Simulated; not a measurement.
Program: an electronic-structure code. Geometries: PBE0-D4/def2-TZVP. ΔE: electronic, gas phase. CBS: MP2 limit from def2 TZ/QZ plus the TZ coupled-cluster correction, frozen cores. This one scheme is used for every species. Functionals use def2-TZVPP. One conformer a species, not always the lowest.

`FCCOC(F)(F)F` + `BS` → `FCCBS` + `OC(F)(F)F`  (formal exchange of groups at a C–O bond)

```csv
level,ΔE (kJ/mol)
PBE,-89.2
MP2/def2-TZVPP,-91.5
SCS-MP2/def2-TZVPP,-83.9
CCSD/def2-TZVPP,-83.2
```

**Question.** What does CCSD(T)/CBS give? (Best estimate.)

**Answer.** The program gave: -86.1 kJ/mol. The listed levels differ from it by -3.1, -5.4, 2.2, 2.9 kJ/mol.

Largest T1 diagnostic among the species: 0.015.

In def2-TZVPP, CCSD(T) changes the Hartree–Fock value by −11.3 kJ/mol (the triples alone add −0.4 kJ/mol) and MP2 changes it by −19.2 kJ/mol.

CCSD(T)/CBS has its own doubt, a few kJ/mol and more with outer-core shells, so smaller differences from it don't rank the levels.

Wall times of runs on species here: PBE0-D4/def2-TZVP vibrational analysis (2 runs), 8 to 60 s each. They ran on 2 threads of AMD EPYC 7R13 (where recorded). Some shared hosts; development build.
